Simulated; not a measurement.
Reactions of `CC=[Se]`.

Computed with an electronic-structure code on PBE0-D4/def2-TZVP structures; ΔE is electronic, products minus reactants. CCSD(T)/CBS is the MP2 limit (def2-TZVPP, def2-QZVPP) plus CCSD(T) − MP2 in def2-TZVPP, frozen cores. This one scheme is used for every species, atoms too. Functionals use def2-TZVPP. B3LYP here is the variant with VWN-RPA as its local correlation; programs differ in this. Open shells (•) are unrestricted, without spin–orbit coupling. Spin–orbit coupling would lower the free atoms: a little for C; clearly for Se. def2 core potentials past Kr. Bonds to Se, Te, W are less sure, by a few kJ/mol each and by 10 to 20 or more in all where they break to atoms, as the def2 sets lack core-valence functions. Scalar relativity is left out up to krypton. Each species was taken in one conformer, which may not be the lowest.

```json
{"reaction": "`CC=[Se]` + CH₃NH₂ → `CNC=[Se]` + CH₄", "r2SCAN-D4 (kJ/mol)": "-96", "B3LYP-D4 (kJ/mol)": "-91", "PBE-D4 (kJ/mol)": "-93", "CCSD(T)/CBS(def2) (kJ/mol)": "-76"}
{"reaction": "`CC=[Se]` → 2 C• + 4 H• + Se•", "r2SCAN-D4 (kJ/mol)": "2546", "B3LYP-D4 (kJ/mol)": "2539", "PBE-D4 (kJ/mol)": "2604", "CCSD(T)/CBS(def2) (kJ/mol)": "2544"}
{"reaction": "`CC=[Se]` → `C=[Se]` + `[CH2]` (triplet)", "r2SCAN-D4 (kJ/mol)": "444", "B3LYP-D4 (kJ/mol)": "456", "PBE-D4 (kJ/mol)": "472", "CCSD(T)/CBS(def2) (kJ/mol)": "459"}
{"reaction": "`CC=[Se]` + `NC[SiH2]O` → `CO[SiH2]CN` + `C=[Se]`", "r2SCAN-D4 (kJ/mol)": "89", "B3LYP-D4 (kJ/mol)": "79", "PBE-D4 (kJ/mol)": "87", "CCSD(T)/CBS(def2) (kJ/mol)": "83"}
{"reaction": "`CC=[Se]` + H₂Te → `[Se]=C[TeH]` + CH₄", "r2SCAN-D4 (kJ/mol)": "-28", "B3LYP-D4 (kJ/mol)": "-25", "PBE-D4 (kJ/mol)": "-31", "CCSD(T)/CBS(def2) (kJ/mol)": "-22"}
{"reaction": "`CC=[Se]` + `C[O][W](=[NH])(=[NH])[OH]` → `C[O][W](=[NH])(=[NH])[O]C` + `C=[Se]`", "r2SCAN-D4 (kJ/mol)": "79", "B3LYP-D4 (kJ/mol)": "70", "PBE-D4 (kJ/mol)": "77", "CCSD(T)/CBS(def2) (kJ/mol)": "74"}
```

Largest T1 diagnostic: 0.020, for `C[O][W](=[NH])(=[NH])[OH]`.

Wall-clock times of runs on species here (3 to 15 atoms): PBE-D4/def2-TZVPP single point (12 runs), 0.3 to 4.9 s each on 2 to 4 threads, plus one NVIDIA H100 GPU for one of the runs; PBE0-D4/def2-TZVP vibrational analysis (10 runs), 1.5 s to 5 min each on 2 to 4 threads, plus one NVIDIA H100 GPU for one of the runs. They ran on various AMD EPYC, Arm Neoverse and Intel Xeon processors (where recorded). Some hosts and some GPUs were shared, and the program was a development build.
